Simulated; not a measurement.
Ionisation ladder of osmium, from Os44+ to Os65+. Each ion is in the ground configuration listed by NIST, and IE = E(next ion) - E(this ion). Calculated with a radial shooting solver on a logarithmic mesh with Libxc functionals: Dirac Kohn-Sham, exchange-only PBE, spin-unpolarised, spherical densities, finite nucleus; open shells fill j = l - 1/2 first; Fermi nuclear charge, rms radius 5.4126 fm.

| species | configuration | E (hartree) | IE, Delta-SCF (eV) | -e(HOMO) (eV) | HOMO | <r> HOMO (bohr) | IE, NIST (eV) | kind | error (eV) |
|---|---|---|---|---|---|---|---|---|---|
| Os44+ | [Ar] 3d10 4s2 4p2 | -15972.6464 | 2343.5 | 2313.1 | 4p1/2 | 0.377 | 2336 | theory | +7.5 |
| Os45+ | [Ar] 3d10 4s2 4p1 | -15886.5240 | 2404.4 | 2373.9 | 4p1/2 | 0.375 | 2400 | theory | +4.4 |
| Os46+ | [Ar] 3d10 4s2 | -15798.1628 | 2565.5 | 2535.2 | 4s1/2 | 0.377 | 2552 | theory | +13.5 |
| Os47+ | [Ar] 3d10 4s1 | -15703.8837 | 2626.5 | 2595.8 | 4s1/2 | 0.375 | 2616 | semi-emp. | +11.0 |
| Os48+ | [Ar] 3d10 | -15607.3625 | 4372.6 | 4306.5 | 3d5/2 | 0.172 | 4374 | theory | -1.4 |
| Os49+ | [Ar] 3d9 | -15446.6711 | 4505.9 | 4439.0 | 3d5/2 | 0.171 | 4501 | theory | +4.9 |
| Os50+ | [Ar] 3d8 | -15281.0836 | 4640.6 | 4573.0 | 3d5/2 | 0.170 | 4635 | theory | +5.6 |
| Os51+ | [Ar] 3d7 | -15110.5465 | 4776.7 | 4708.4 | 3d5/2 | 0.168 | 4779 | theory | -2.3 |
| Os52+ | [Ar] 3d6 | -14935.0071 | 4914.2 | 4845.2 | 3d5/2 | 0.167 | 4917 | theory | -2.8 |
| Os53+ | [Ar] 3d5 | -14754.4134 | 5053.1 | 4983.4 | 3d5/2 | 0.166 | 5052 | theory | +1.1 |
| Os54+ | [Ar] 3d4 | -14568.7143 | 5281.7 | 5209.7 | 3d3/2 | 0.161 | 5280 | theory | +1.7 |
| Os55+ | [Ar] 3d3 | -14374.6172 | 5426.5 | 5353.9 | 3d3/2 | 0.160 | 5421 | theory | +5.5 |
| Os56+ | [Ar] 3d2 | -14175.1965 | 5572.7 | 5499.4 | 3d3/2 | 0.158 | 5575 | theory | -2.3 |
| Os57+ | [Ar] 3d1 | -13970.4022 | 5720.3 | 5646.3 | 3d3/2 | 0.157 | 5717 | theory | +3.3 |
| Os58+ | [Ar] | -13760.1861 | 6124.1 | 6060.4 | 3p3/2 | 0.182 | 6115 | theory | +9.1 |
| Os59+ | [Ne] 3s2 3p5 | -13535.1303 | 6251.8 | 6187.9 | 3p3/2 | 0.181 | 6240 | theory | +11.8 |
| Os60+ | [Ne] 3s2 3p4 | -13305.3799 | 6380.0 | 6315.8 | 3p3/2 | 0.180 | 6376 | theory | +4.0 |
| Os61+ | [Ne] 3s2 3p3 | -13070.9195 | 6508.4 | 6444.2 | 3p3/2 | 0.180 | 6503 | theory | +5.4 |
| Os62+ | [Ne] 3s2 3p2 | -12831.7390 | 7060.6 | 6991.5 | 3p1/2 | 0.167 | 7039 | theory | +21.6 |
| Os63+ | [Ne] 3s2 3p1 | -12572.2675 | 7198.6 | 7129.6 | 3p1/2 | 0.166 | 7185 | theory | +13.6 |
| Os64+ | [Ne] 3s2 | -12307.7232 | 7495.2 | 7431.6 | 3s1/2 | 0.177 | 7468 | theory | +27.2 |
| Os65+ | [Ne] 3s1 | -12032.2797 | 7622.9 | 7558.8 | 3s1/2 | 0.176 | 7610 | theory | +12.9 |

Reference values: NIST Atomic Spectra Database (exp. = measured, semi-emp. = semi-empirical, theory = theoretical value adopted there). Errors are taken from the NIST values before rounding. The ionisation energy per charge of the ion left behind rises most, in proportion, at Os48+ ([Ar] 3d10), from 54.718 to 89.237 eV. Spin polarisation and multiplet splitting are left out, so open shells lie too high by an amount that depends on their filling.

Beside tabulated values, note that spin-unpolarised runs miss the spin-polarisation part of the exchange energy of open shells.

Timing: 23 timed runs behind this took 0.03 to 0.09 s of wall time each (median 0.06 s), on one thread (processor not recorded).
